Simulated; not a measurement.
Problem. These are the eigenvalues of the occupied orbitals of an atom or ion with whole-number occupations (hartree). All-electron calculation, Dirac Kohn-Sham, PBEsol, spin-unpolarised, spherical densities, point nucleus. Program: a radial shooting solver on a logarithmic mesh with Libxc functionals.

| orbital | eigenvalue |
|---|---|
| 1s1/2 | -5946.106 |
| 2s1/2 | -1172.607 |
| 2p1/2 | -1134.191 |
| 2p3/2 | -855.2736 |
| 3s1/2 | -308.9204 |
| 3p1/2 | -291.7184 |
| 3p3/2 | -225.2541 |
| 3d3/2 | -200.0020 |
| 3d5/2 | -187.8108 |
| 4s1/2 | -85.63293 |
| 4p1/2 | -77.64875 |
| 4p3/2 | -59.21127 |
| 4d3/2 | -47.18358 |
| 4d5/2 | -44.02866 |
| 4f5/2 | -28.18193 |
| 4f7/2 | -27.28095 |
| 5s1/2 | -21.53262 |
| 5p1/2 | -18.15741 |
| 5p3/2 | -13.16264 |
| 5d3/2 | -8.36794 |
| 5d5/2 | -7.64244 |
| 6s1/2 | -4.35821 |
| 6p1/2 | -3.27642 |
| 6p3/2 | -2.38930 |
| 5f5/2 | -2.21526 |
| 5f7/2 | -2.08987 |
| 6d3/2 | -1.20834 |
| 6d5/2 | -1.13649 |
| 7p1/2 | -0.89873 |
| 7p3/2 | -0.75636 |

Which element is it, and in what charge state? The configuration may be excited. Open shells, if any, are shared by 2j + 1.

Solution. Z = 105, dubnium, charge +3: Db3+ in [Xe] 4f14 5d10 5f14 6s1 6p6 6d2 7p1. The list shows which subshells hold electrons but not how many an open one holds; the 1s level, -5946.1 hartree, gives Z - s = 109.1 by -(Z - s)^2/2, which with screening and relativity narrows Z to a few neighbours, and the depths of the outer levels then fix element, charge and occupations together.

Timing: the run behind this took 0.29 s of wall time on one thread (processor not recorded).
